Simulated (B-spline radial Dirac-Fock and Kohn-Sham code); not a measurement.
## Kohn-Sham estimates against Dirac-Fock for the levels of Pu⁶¹⁺

System: the Pu⁶¹⁺ ion in the configuration [Ar] 3d10 4s2 4p3.

The density-functional columns are spherical, spin-unpolarised Dirac-Kohn-Sham results without Breit or QED terms: −ε is minus the orbital energy of the initial state and ΔSCF the difference of two total energies. The reference in the last column comes from Dirac-Fock ΔSCF + Breit + QED. All numbers are from a radial B-spline solver, in eV; a selection of levels is shown. For the 1s level of heavy atoms much of the gap between ΔSCF and the reference is the Breit and QED part, -795.3 eV here; for other levels the error of the functional can be larger.

| level | LDA −ε | LDA ΔSCF | Dirac-Fock |
| --- | --- | --- | --- |
| 1s | 125498.6 | 126340.3 | 125546.0 |
| 2s | 26603.2 | 26798.3 | 26821.9 |
| 2p3/2 | 21577.4 | 21773.7 | 21762.2 |
| 3s | 9319.9 | 9400.4 | 9459.0 |
| 3p3/2 | 7952.6 | 8028.8 | 8061.8 |
| 3d3/2 | 7429.6 | 7517.8 | 7509.7 |
| 3d5/2 | 7219.4 | 7304.6 | 7303.2 |
| 4s | 4546.5 | 4587.9 | 4579.4 |
| 4p | 4158.1 | 4198.0 | 4187.2 |

Values without a named source are computed, but for edge energies of neutral atoms, which are taken from tables.
